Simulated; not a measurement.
Basis-set series for C$_{2}$H$_{3}$FGeOS (`FC(=C=S)[O][GeH3]`). Charge 0, multiplicity 1. Geometry: relaxed with PBE0-D4/def2-TZVP. It is one conformer, not always the lowest.

| functional | basis | functions | energy (Eh) | HOMO (eV) | LUMO (eV) |
| --- | --- | --- | --- | --- | --- |
| PBE0-D4 | def2-SVP | 121 | -2726.96997 | -5.75 | -2.52 |
| PBE0-D4 | def2-TZVPP | 256 | -2727.66799 | -5.87 | -2.65 |
| ωB97M-V | def2-SVP | 121 | -2727.41711 | -7.74 | -0.20 |
| ωB97M-V | def2-TZVPP | 256 | -2728.11997 | -7.90 | -0.41 |

Task: Give the rows for def2-QZVPP. (Best estimate.)

Result: the program gave:
```
functional       basis  functions  energy (Eh)  HOMO (eV)  LUMO (eV)
   PBE0-D4  def2-QZVPP        477  -2727.73821      -5.90      -2.69
   ωB97M-V  def2-QZVPP        477  -2728.18746      -7.94      -0.48
```

Scalar relativity is left out up to krypton.

Wall-clock times of runs on this molecule (9 atoms): PBE0-D4/def2-SVP single point, 1.4 s; PBE0-D4/def2-TZVP relaxation, 5.3 min. They ran on 4 threads of Arm Neoverse V2. The hosts were shared, and the program was a development build.
